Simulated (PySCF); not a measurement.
All of these have the formula C5H9NO. Theory: PySCF 2.14.0, density-fitted response routines, TDDFT PBE0/def2-SVPD, vertical, gas phase, core orbitals frozen in the response. Geometries: GFN2-xTB; one conformer of each isolated species. Triplets are in the Tamm–Dancoff approximation.

A. `COC1=CCNC1`
B. `[C@H]1(OC)CC=NC1`
C. `C(=O)/C=C/N(C)C`

Lowest singlet levels (six at most, fewer where fewer were computed) with oscillator strengths:

1. 5.28 eV (f 0.002); 6.63 eV (f 0.014); 6.81 eV (f 0.001); 7.12 eV (f 0.007); 7.34 eV (f 0.021); 7.59 eV (f 0.121); T1 4.48 eV
2. 3.90 eV (f 0.000); 4.84 eV (f 0.495); 5.49 eV (f 0.030); 6.17 eV (f 0.004); 6.30 eV (f 0.012); 6.78 eV (f 0.002); T1 3.04 eV
3. 5.93 eV (f 0.008); 6.10 eV (f 0.006); 6.25 eV (f 0.012); 6.49 eV (f 0.006); 6.59 eV (f 0.004); 6.81 eV (f 0.009); T1 4.43 eV

Problem. Which spectrum belongs to which structure?

Solution. 1 = B, 2 = C, 3 = A.
- A: S1 at 5.93 eV, HOMO→LUMO (94%); Löwdin shares by element: HOMO carbon 57% or more, oxygen 16% (atoms not listed hold the other 27%); LUMO carbon 37% or more, hydrogen 7% or more (atoms not listed hold the other 55%); HOMO -6.36 and LUMO 0.72 eV.
- B: S1 at 5.28 eV, HOMO→LUMO (90%), HOMO-1→LUMO (9%); Löwdin shares by element: HOMO nitrogen 36%, oxygen 25%, carbon 18% or more (atoms not listed hold the other 21%); LUMO carbon 44% or more, nitrogen 36%, hydrogen 7% or more; HOMO -7.01 and LUMO 0.06 eV.
- C: S1 at 3.90 eV, HOMO-1→LUMO (96%); Löwdin shares by element: HOMO carbon 40% or more, nitrogen 24%, oxygen 14% (atoms not listed hold the other 22%); LUMO carbon 45% or more, oxygen 17%, nitrogen 13% (atoms not listed hold the other 25%); HOMO -6.18 and LUMO -0.89 eV.

Time and hardware: 3 timed runs behind this (TDDFT PBE0/def2-SVPD; inputs of 16 atoms) needed 31 to 52 s of wall time each, on one thread of Intel Xeon Platinum 8488C or Intel Xeon at 2.7 GHz (where recorded). Some hosts were shared with other jobs, which can slow a run.
